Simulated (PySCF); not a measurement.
carbon monosulfide (CS), singlet, geometry from GFN2-xTB; PySCF with M062X/def2-SVP, IEF-PCM(n-hexane).

The PySCF input:
```python
from pyscf import gto, scf, dft, solvent

mol = gto.Mole()
mol.atom = '''
    C    -0.000000   -0.000000   -1.106311
    S     0.000000    0.000000    0.414867
'''
mol.basis = 'def2-svp'
mol.charge = 0
mol.spin = 0
mol.verbose = 4
mol.build()

mf = dft.RKS(mol)
mf.xc = 'm062x'
mf = mf.PCM()
mf.with_solvent.method = 'IEF-PCM'
mf.with_solvent.eps = 1.8819
mf.with_solvent.vdw_scale = 1.4
mf.kernel()
mf.analyze()
```

Question: What does PySCF print? Leave out banner, timings and long lists.

Answer: 
```
PySCF version 2.14.0

[INPUT] verbose = 4
[INPUT] num. atoms = 2
[INPUT] num. electrons = 22
[INPUT] charge = 0
[INPUT] spin (= nelec alpha-beta = 2S) = 0
[INPUT] symmetry False subgroup None
[INPUT] Mole.unit = angstrom
[INPUT] Symbol           X                Y                Z      unit          X                Y                Z       unit  Magmom
[INPUT]  1 C      0.000000000000   0.000000000000  -1.106311000000 AA    0.000000000000   0.000000000000  -2.090624798594 Bohr   0.0
[INPUT]  2 S      0.000000000000   0.000000000000   0.414867000000 AA    0.000000000000   0.000000000000   0.783985008120 Bohr   0.0

nuclear repulsion = 33.3958368108926
number of shells = 14
number of NR pGTOs = 60
number of NR cGTOs = 32
basis = def2-svp
ecp = {}

******** <class 'pyscf.solvent._attach_solvent.PCMRKS'> ********
method = PCMRKS
initial guess = minao
damping factor = 0
level_shift factor = 0
DIIS = <class 'pyscf.scf.diis.CDIIS'>
diis_start_cycle = 1
diis_space = 8
diis_damp = 0
SCF conv_tol = 1e-09
SCF conv_tol_grad = None
SCF max_cycles = 50
direct_scf = True
direct_scf_tol = 1e-13
XC library pyscf.dft.libxc version 7.1.2
    S. Lehtola, C. Steigemann, M. J. T. Oliveira, and M. A. L. Marques,  SoftwareX 7, 1–5 (2018)
XC functionals = m062x
    Y. Zhao and D. G. Truhlar,  Theor. Chem. Acc. 120, 215 (2008)
    Y. Zhao and D. G. Truhlar,  Theor. Chem. Acc. 120, 215 (2008)
radial grids:
    Treutler-Ahlrichs [JCP 102, 346 (1995); DOI:10.1063/1.469408] (M4) radial grids

becke partition: Becke, JCP 88, 2547 (1988); DOI:10.1063/1.454033
pruning grids: <function nwchem_prune>
grids dens level: 3
symmetrized grids: False
atomic radii adjust function: <function treutler_atomic_radii_adjust>
small_rho_cutoff = 0
******** <class 'pyscf.solvent.pcm.PCM'> (In testing) ********

WARN: PCM is an experimental feature. It is still in testing.
Features and APIs may be changed in the future.

lebedev_order = 29 (302 grids per sphere)
eps = 1.8819
frozen = False
Set gradient conv threshold to 3.16228e-05
Initial guess from minao.
tot grids = 33000
PCM E_diel = -2.54489155568192e-05
Solvent Energy = -2.54489155568192e-05
init E= -436.119428502853
  HOMO = -0.297303512333613  LUMO = -0.0786224263710084  gap/eV = 5.95062
PCM E_diel = -0.00030327907837673
Solvent Energy = -0.00030327907837673
cycle= 1 E= -436.01770596882  delta_E= 0.102  |g|= 0.159  |ddm|= 1.77
  HOMO = -0.398285410810344  LUMO = -0.0556520119760659  gap/eV = 9.32353
PCM E_diel = -0.00233753695008415
Solvent Energy = -0.00233753695008415
cycle= 2 E= -436.007760224344  delta_E= 0.00995  |g|= 0.248  |ddm|= 0.331
  HOMO = -0.369272108777426  LUMO = -0.0377982304393927  gap/eV = 9.01986
PCM E_diel = -0.000603468564946508
Solvent Energy = -0.000603468564946508
cycle= 3 E= -436.02524408603  delta_E= -0.0175  |g|= 0.0226  |ddm|= 0.258
  HOMO = -0.369494366325364  LUMO = -0.0349294148169923  gap/eV = 9.10398
PCM E_diel = -0.000715841069981889
Solvent Energy = -0.000715841069981889
cycle= 4 E= -436.025407657432  delta_E= -0.000164  |g|= 0.00364  |ddm|= 0.0312
  HOMO = -0.370545326427745  LUMO = -0.0359672423849821  gap/eV = 9.10433
PCM E_diel = -0.000710393354644198
Solvent Energy = -0.000710393354644198
cycle= 5 E= -436.025412486031  delta_E= -4.83e-06  |g|= 0.000714  |ddm|= 0.00649
  HOMO = -0.370409198421406  LUMO = -0.0358607792506544  gap/eV = 9.10353
PCM E_diel = -0.000708557438071907
Solvent Energy = -0.000708557438071907
cycle= 6 E= -436.025412705202  delta_E= -2.19e-07  |g|= 0.000136  |ddm|= 0.00142
  HOMO = -0.370408823932834  LUMO = -0.0358630974412658  gap/eV = 9.10345
PCM E_diel = -0.000708967399926767
Solvent Energy = -0.000708967399926767
cycle= 7 E= -436.025412713244  delta_E= -8.04e-09  |g|= 3.13e-05  |ddm|= 0.000294
  HOMO = -0.370416822923057  LUMO = -0.035868035191943  gap/eV = 9.10354
PCM E_diel = -0.000709044016397898
Solvent Energy = -0.000709044016397898
cycle= 8 E= -436.025412713646  delta_E= -4.02e-10  |g|= 4.41e-06  |ddm|= 8.39e-05
  HOMO = -0.370417171124745  LUMO = -0.0358677862153318  gap/eV = 9.10355
PCM E_diel = -0.000709071109149641
Solvent Energy = -0.000709071109149641
Extra cycle  E= -436.02541271365  delta_E= -3.47e-12  |g|= 4e-06  |ddm|= 1.4e-05
converged SCF energy = -436.02541271365
**** SCF Summaries ****
Total Energy =                        -436.025412713649700
Nuclear Repulsion Energy =              33.395836810892611
One-electron Energy =                 -666.229628475120194
Two-electron Energy =                  196.809088021687046
Two-electron Coulomb Energy =          227.759047616973163
DFT Exchange-Correlation Energy =      -30.949959595286131
HOMO-LUMO gap [eV] =                     9.103552455523612
**** MO energy ****
MO #1   energy= -89.9448930033087  occ= 2
MO #2   energy= -10.645629267815   occ= 2
MO #3   energy= -8.31668437978319  occ= 2
MO #4   energy= -6.2362131889376   occ= 2
MO #5   energy= -6.23579272209417  occ= 2
MO #6   energy= -6.23579272209416  occ= 2
MO #7   energy= -0.929354418945654 occ= 2
MO #8   energy= -0.584052781027788 occ= 2
MO #9   energy= -0.413538355515592 occ= 2
MO #10  energy= -0.413538355515589 occ= 2
MO #11  energy= -0.370417171124745 occ= 2
MO #12  energy= -0.0358677862153318 occ= 0
MO #13  energy= -0.0358677862153291 occ= 0
MO #14  energy= 0.206281253178943  occ= 0
MO #15  energy= 0.345579525808189  occ= 0
MO #16  energy= 0.485509229190989  occ= 0
MO #17  energy= 0.498424292562519  occ= 0
MO #18  energy= 0.536748120282248  occ= 0
MO #19  energy= 0.53674812028225   occ= 0
 ** Mulliken pop on meta-lowdin orthogonal AOs  **
 ** Mulliken pop  **
pop of  0 C 1s            1.99994
pop of  0 C 2s            1.67449
pop of  0 C 3s            0.02822
pop of  0 C 2px           0.61157
pop of  0 C 2py           0.61157
pop of  0 C 2pz           1.29498
pop of  0 C 3px           0.00014
pop of  0 C 3py           0.00014
pop of  0 C 3pz           0.00782
pop of  0 C 3dxy          0.00000
pop of  0 C 3dyz          0.00421
pop of  0 C 3dz^2         0.00945
pop of  0 C 3dxz          0.00421
pop of  0 C 3dx2-y2       0.00000
pop of  1 S 1s            2.00000
pop of  1 S 2s            1.99989
pop of  1 S 3s            1.71705
pop of  1 S 4s            0.01464
pop of  1 S 2px           1.99996
pop of  1 S 2py           1.99996
pop of  1 S 2pz           1.99995
pop of  1 S 3px           1.37461
pop of  1 S 3py           1.37461
pop of  1 S 3pz           1.23064
pop of  1 S 4px           0.00148
pop of  1 S 4py           0.00148
pop of  1 S 4pz           0.01393
pop of  1 S 3dxy          0.00000
pop of  1 S 3dyz          0.00804
pop of  1 S 3dz^2         0.00900
pop of  1 S 3dxz          0.00804
pop of  1 S 3dx2-y2       0.00000
 ** Mulliken atomic charges  **
charge of    0C =     -0.24672
charge of    1S =      0.24672
Dipole moment(X, Y, Z, Debye): -0.00000, -0.00000,  1.97263
```
